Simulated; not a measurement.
Reactions of CH₃F₂NSi, SMILES `FC=N[SiH2]F`.

Isolated molecules relaxed with PBE0-D4/def2-TZVP; ΔE leaves out vibrations. CCSD(T)/CBS is the MP2 limit (def2-TZVPP, def2-QZVPP) plus CCSD(T) − MP2 in def2-TZVPP, frozen cores. This one scheme is used for every species. Double bonds are as drawn, so ΔE can hold a change between cis and trans. DFT in def2-TZVPP. B3LYP here is the variant with VWN-RPA as its local correlation; programs differ in this. def2 core potentials past Kr. For I outer-core shells are correlated without core-valence functions, which leaves a few kJ/mol of doubt a bond. One conformer a species, not always the lowest.

```tsv
reaction	HF/CBS(def2) (kcal/mol)	B3LYP-D4 (kcal/mol)
`F/C=N/[SiH2]F` + `BC(=C)O` → `BC(=C)O[SiH2]F` + `N=CF`	-8.8	-7.1
`F/C=N/[SiH2]F` + HI → `F[SiH2]I` + `N=CF`	-3.1	-3.3
`F/C=N/[SiH2]F` + `NC[SiH3]` → `F[SiH2]NC[SiH3]` + `N=CF`	2.0	-0.4
`F/C=N/[SiH2]F` + NH₃ → `N[SiH2]F` + `N=CF`	-1.5	-0.6
`F/C=N/[SiH2]F` + `N[SiH](F)F` → `F[SiH2]N[SiH](F)F` + `N=CF`	-1.6	-1.4
```

Q: Give the CCSD(T)/CBS values in the same order. (Best estimate.)

A: The calculation gave: -8.0, -5.2, -0.9, -1.3, -2.6 kcal/mol.

Largest T1 diagnostic: 0.013, for `F/C=N/[SiH2]F`.

Wall times of runs on species here (2 to 13 atoms): PBE0-D4/def2-TZVPP single point (12 runs), 0.35 to 15 s each; PBE0-D4/def2-TZVP vibrational analysis (10 runs), 3.6 s to 6.5 min each. They ran on 2 to 4 threads of various AMD EPYC, Arm Neoverse and Intel Xeon processors (where recorded). Some hosts were shared, and the program was a development build.
